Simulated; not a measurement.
**Telling isomers of BCl2H3Si apart by their spectra**

These gas-phase data were calculated for one isomer of BCl2H3Si at PBE0-D4/def2-SVP (harmonic, unscaled wavenumbers; equilibrium rotational constants with average atomic masses):

| Item | Value |
| --- | --- |
| rotational constants | 5.559, 1.764, 1.36 GHz |
| all wavenumbers above 1500 cm⁻¹ | 2636, 2226, 2222 |

Candidates:

(1) `B[SiH](Cl)Cl`, a singlet
(2) `ClB[SiH2]Cl`, a singlet

Question: Which candidate do the data belong to?

Answer: Candidate (2). 1 mode lies between 2350 and 2900 cm⁻¹, one for each B–H bond, while (1) has 2.

The same quantities for all candidates:

|  | rotational constants (GHz) | wavenumbers above 1500 cm⁻¹ | E above the lowest, PBE0-D4/def2-SVP (kcal/mol) |
| --- | --- | --- | --- |
| (1) | 4.623, 2.25, 1.689 | 2711, 2600, 2263 | 3.4 |
| (2) | 5.559, 1.764, 1.36 | 2636, 2226, 2222 | 0.0 |

Harmonic stretches to hydrogen usually lie a few per cent above observed fundamentals. Each candidate is one conformer. Programs: an electronic-structure code.

Timing: 4 timed runs behind this (inputs of 7 atoms) took 9 to 32 s of wall time each, on 2 threads of Intel Xeon 6975P-C (Granite Rapids). Launch command: `dft run input.yaml --threads 2 --pin off --max-ram 5220MiB --events-out events.jsonl --progress --plain --runs-dir runs`. The hosts were shared, and the program was a development build.
